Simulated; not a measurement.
Problem. These are the eigenvalues of the occupied orbitals of an atom or ion with whole-number occupations (eV). Calculated with a radial shooting solver on a logarithmic mesh with Libxc functionals: Dirac Kohn-Sham, XLYP, spin-unpolarised, spherical densities, point nucleus.

1s1/2: -157813.7
2s1/2: -30966.55
2p1/2: -29943.78
2p3/2: -22731.00
3s1/2: -8114.311
3p1/2: -7655.764
3p3/2: -5940.898
3d3/2: -5263.950
3d5/2: -4946.496
4s1/2: -2216.400
4p1/2: -2003.920
4p3/2: -1530.250
4d3/2: -1208.756
4d5/2: -1127.102
4f5/2: -703.5459
4f7/2: -680.3457
5s1/2: -531.0199
5p1/2: -441.7270
5p3/2: -314.6875
5d3/2: -187.5583
5d5/2: -169.0786
6s1/2: -85.2364
6p1/2: -57.6397
6p3/2: -37.0704
5f5/2: -26.8614
5f7/2: -23.8773
7s1/2: -12.4563
6d3/2: -9.9780
6d5/2: -8.8795

Which element is it, and in what charge state? The configuration may be excited. Open shells, if any, are shared by 2j + 1.

Solution. Z = 104, rutherfordium, charge +1: Rf+ in [Rn] 5f14 6d1 7s2. The list shows which subshells hold electrons but not how many an open one holds; the 1s level, -5799.5 hartree, gives Z - s = 107.7 by -(Z - s)^2/2, which with screening and relativity narrows Z to a few neighbours, and the depths of the outer levels then fix element, charge and occupations together.

Run time: the calculation behind this needed 0.26 s (wall time) on one thread (processor not recorded).
